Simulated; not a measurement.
Reactions of C$_{2}$H$_{5}$BF$_{2}$ (`CCB(F)F`).

Program: an electronic-structure code. Geometries: PBE0-D4/def2-TZVP. ΔE: electronic, gas phase. CCSD(T)/CBS is the MP2 limit (def2-TZVPP, def2-QZVPP) plus CCSD(T) − MP2 in def2-TZVPP, frozen cores. This one scheme is used for every species. Functionals use def2-TZVPP. Elements past krypton have def2 core potentials. For Ge, Te outer-core shells are correlated without core-valence functions, which leaves a few kJ/mol of doubt a bond. Scalar relativity is left out up to krypton. One conformer a species, not always the lowest.

```
                                                        reaction  ωB97M-V (kJ/mol)  B2PLYP (kJ/mol)  CCSD(T)/CBS(def2) (kJ/mol)
                   `CCB(F)F` + `C[SiH3]` → `C[SiH2]CB(F)F` + CH₄               -67              -64                         -66
               `CCB(F)F` + `Oc1ccccc1` → `FB(F)c1ccccc1` + `CCO`                10                5                           4
`CCB(F)F` + `[OH][Al]([Cl])[Cl]` → `CC[O][Al]([Cl])[Cl]` + `FBF`                90               86                          90
                         `CCB(F)F` + `CNC` → `CN(C)B(F)F` + `CC`              -116             -119                        -117
                     `CCB(F)F` + `C=CCCO` → `C=CCB(F)F` + `CCCO`                 1               -2                           0
   `CCB(F)F` + `C=C[SiH2][GeH3]` → `C=CB(F)CC` + `F[SiH2][GeH3]`                19               18                          18
                     `CCB(F)F` + `OC(F)F` → `COC(F)F` + `CB(F)F`                41               39                          43
                   `CCB(F)F` + `BCB(C)C` → `CCB(C)F` + `BCB(C)F`                 1                1                           4
                 `CCB(F)F` + `CNC[TeH]` → `CNB(F)F` + `CCC[TeH]`              -137             -140                        -140
         `CCB(F)F` + `N[Si](O)(O)F` → `OB(F)F` + `CC[Si](N)(O)F`                -4               -2                          -2
```

Largest T1 diagnostic: 0.013, for `FBF`.

Wall times of runs on species here (4 to 15 atoms): PBE0-D4/def2-TZVPP single point (31 runs), 0.25 to 18 s each on 2 to 4 threads, plus one NVIDIA H100 GPU for 4 of the runs; PBE0-D4/def2-TZVP vibrational analysis (23 runs), 1.7 s to 3.2 min each on 2 to 4 threads, plus one NVIDIA H100 GPU for 3 of the runs. They ran on various AMD EPYC, Arm Neoverse and Intel Xeon processors (where recorded). Some hosts and some GPUs were shared with other jobs. The program was a development build.
